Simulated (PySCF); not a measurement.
Identify the unknown among the candidates.

All candidates are C7H13FSi.

- NMR, other nuclei: isotropic shieldings of nuclei other than C and H, by class: 409 (1 F), 353 (1 Si) ppm [GIAO PBE0/pcSseg-1]
- Dipole: 1.91 D [PBE0/pcSseg-1]
- 13C NMR: chemical shifts (computed TMS as zero) by class: 73.0 (1 C), 31.8 (2 C), 12.1 (2 C), 11.2 (2 C) ppm [GIAO PBE0/pcSseg-1]
- 1H NMR: chemical shifts (computed TMS as zero) by class: 4.82 (1 H), 1.61 (2 H), 1.59 (2 H), 1.04 (2 H), 0.93 (2 H), 0.61 (2 H), 0.36 (2 H) ppm [GIAO PBE0/pcSseg-1]
- Rotational structure: rotational constants A, B, C: 2.495, 0.922, 0.810 GHz [GFN2-xTB]

The electronic properties come from PySCF, for the isolated species, density fitting. Levels stand in brackets. The structure is a single GFN2-xTB conformer in the gas phase; no vibrational or solvent corrections. Each NMR value is the plain mean over a class of atoms that symmetry, rotation or inversion makes alike.

Task: Which candidate is it?
A. `FC1([SiH]2CCCC2)CC1`
B. `C=C=C[Si@@H](CF)CCC`
C. `C/C(=C(/[SiH3])CF)C1CC1`
D. `C=C(C)[Si@@H]1CCC[C@H]1F`

Result: A. It is `FC1([SiH]2CCCC2)CC1`. Numbering: `[F:1][C:2]1([SiH:3]2[CH2:4][CH2:5][CH2:6][CH2:7]2)[CH2:8][CH2:9]1`. Its formula, C7H13FSi, gives 2 degrees of unsaturation: 2 rings and 0 π bonds in the structure found. 7 carbons fall into 4 classes; from least to most shielded: sp3 C–F carbon [C2] (73.0 ppm), ring CH2 carbon [C5/C6] (31.8 ppm, 2 C), ring sp3 carbon bound to silicon [C4/C7] (12.1 ppm, 2 C, up to 2.2 ppm apart in this geometry), three-membered-ring carbon [C8/C9] (11.2 ppm, 2 C). Hydrogen classes from least to most shielded: 1 H on an SiH silicon, Si3 (4.82 ppm), 2 H on 2 ring CH2 carbons, C5/C6 (1.61 ppm, a mean of values up to 1.1 ppm apart in this geometry), 2 H on 2 ring CH2 carbons, C5/C6 (1.59 ppm, a mean of values up to 1.0 ppm apart in this geometry), 2 H on 2 three-membered-ring carbons, C8/C9 (1.04 ppm), 2 H on 2 like atoms (sp3 carbon bound to silicon), C4/C7 (0.93 ppm, a mean of values up to 0.7 ppm apart in this geometry), 2 H on 2 like atoms (sp3 carbon bound to silicon), C4/C7 (0.61 ppm, a mean of values up to 0.6 ppm apart in this geometry), 2 H on 2 three-membered-ring carbons, C8/C9 (0.36 ppm). The other shieldings belong to: 409 ppm, alkyl fluorine [F1]; 353 ppm, SiH silicon [Si3]. The optimised geometry has point group C1 and is an asymmetric top.

The others, at the same levels:
- `C=C=C[Si@@H](CF)CCC` fails: it has 7 carbon classes against 4; its computed 13C shifts are 224.8 (1 C), 80.0 (1 C), 79.7 (1 C), 71.7 (1 C), 23.7 (1 C), 18.7 (1 C), 16.6 (1 C) ppm, 1H shifts are 5.11 (1 H), 5.05 (1 H), 4.83 (1 H), 4.69 (1 H), 4.68 (2 H), 1.83 (1 H), 1.45 (1 H), 1.02 (3 H), 0.80 (1 H), 0.55 (1 H) ppm and rotational constant A is 1.937 GHz (against 2.495 GHz).
- `C=C(C)[Si@@H]1CCC[C@H]1F` fails: it has 7 carbon classes against 4; its computed 13C shifts are 153.3 (1 C), 132.1 (1 C), 92.2 (1 C), 41.9 (1 C), 28.6 (1 C), 28.3 (1 C), 15.8 (1 C) ppm, 1H shifts are 6.00 (1 H), 5.36 (1 H), 5.24 (1 H), 4.62 (1 H), 2.46 (1 H), 2.10 (1 H), 2.05 (3 H), 1.81 (1 H), 1.36 (1 H), 1.25 (1 H), 0.48 (1 H) ppm and rotational constant A is 2.182 GHz (against 2.495 GHz).
- `C/C(=C(/[SiH3])CF)C1CC1` fails: it has 6 carbon classes against 4; its computed 13C shifts are 154.9 (1 C), 132.9 (1 C), 88.8 (1 C), 22.3 (1 C), 13.7 (1 C), 6.6 (2 C) ppm, 1H shifts are 5.38 (2 H), 4.31 (3 H), 1.86 (1 H), 1.12 (3 H), 0.70 (2 H), 0.53 (2 H) ppm and rotational constant A is 2.256 GHz (against 2.495 GHz).

Each candidate is one conformer, not necessarily the lowest. The conformers computed, where there is a choice (atom-mapped SMILES and torsion angles):
- `[CH2:1]=[C:2]=[CH:3][Si@@H:4]([CH2:5][F:6])[CH2:7][CH2:8][CH3:9]`: C2–C3–Si4–C5 11°, C3–Si4–C5–F6 -66°, C3–Si4–C7–C8 92°, Si4–C7–C8–C9 -63°
- `[CH3:1]/[C:2](=[C:3](/[SiH3:4])[CH2:5][F:6])[CH:7]1[CH2:8][CH2:9]1`: C2–C3–C5–F6 163°, C1–C2–C7–C8 43°

The conformers of `FC1([SiH]2CCCC2)CC1` and `C=C(C)[Si@@H]1CCC[C@H]1F` aren't listed.

Run times: 4 timed runs behind this (PBE0/pcSseg-1 NMR shielding; inputs of 22 atoms) took 45 s to 1.8 min of wall time each, on one thread of Arm Neoverse N1 or Arm Neoverse V2 (where recorded). Some hosts were shared, so the times are rough.
